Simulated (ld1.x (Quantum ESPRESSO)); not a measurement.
LDA (PZ) RRKJ dataset for Er (Z = 68), scalar-relativistic all-electron reference.

| Property | Result |
| --- | --- |
| Element | erbium |
| Generator | ld1.x (Quantum ESPRESSO) 7.5 |
| Type | norm-conserving RRKJ (Kleinman–Bylander form) |
| Functional | LDA (PZ) |
| Relativity | scalar-relativistic |
| Frozen core | [Kr] 4d10 |
| Valence charge | 22 |
| Reference configuration | 4f12 5s2 5p6 5d0 6s1.75 6p0.25 |
| Partial waves | 5s (bound): rc 1.70 bohr; 5p (bound): rc 2.50 bohr; 5d (bound, empty): rc 2.75 bohr; 4f (bound): rc 1.15 bohr |
| Local potential | all-electron potential smoothed inside 2.15 bohr (lloc = -2) |
| Core correction | none |
| rho0 | 0.01 |

Occupied shells without a wave of their own: 6p, 6s. They enter only through the test configuration that unscreens the potential.

All-electron outer shells of the reference configuration (LDA (PZ), scalar-relativistic, ld1.x):

| shell | level (eV) | outermost node (bohr) | outermost maximum (bohr) |
| --- | --- | --- | --- |
| 4p | -314.33 | 0.27 | 0.49 |
| 4d | -165.59 | 0.25 | 0.51 |
| 5s | -52.43 | 0.60 | 1.11 |
| 5p | -26.93 | 0.65 | 1.28 |
| 6s | -4.23 | 1.52 | 3.30 |
| 4f | -3.75 | – | 0.51 |
| 6p | -1.38 | 1.86 | 4.68 |
| 5d | -1.37 | 0.73 | 2.10 |

(1) Estimate the cutoffs (Ry, on a coarse ladder) from which the occupation-weighted sum of valence levels, in a spherical-Bessel basis at the reference potential, stays within 10 and 1 mRy of its value at 400 Ry.

(2) Does the potential have ghost states?

(3) Which valence shell sets the plane-wave cutoff?

Results:

(1) 230 Ry and over 300 Ry.

(2) No extra level below or beside the all-electron valence levels (s, p, d, f tested).

(3) 4f: its level needs 230 Ry to come within 1 mRy, against 40 Ry for 5s.

No test is counted, since the test run did not reproduce the reference configuration.

The calculation behind this needed 4.3 s of wall time on one thread (processor not recorded).
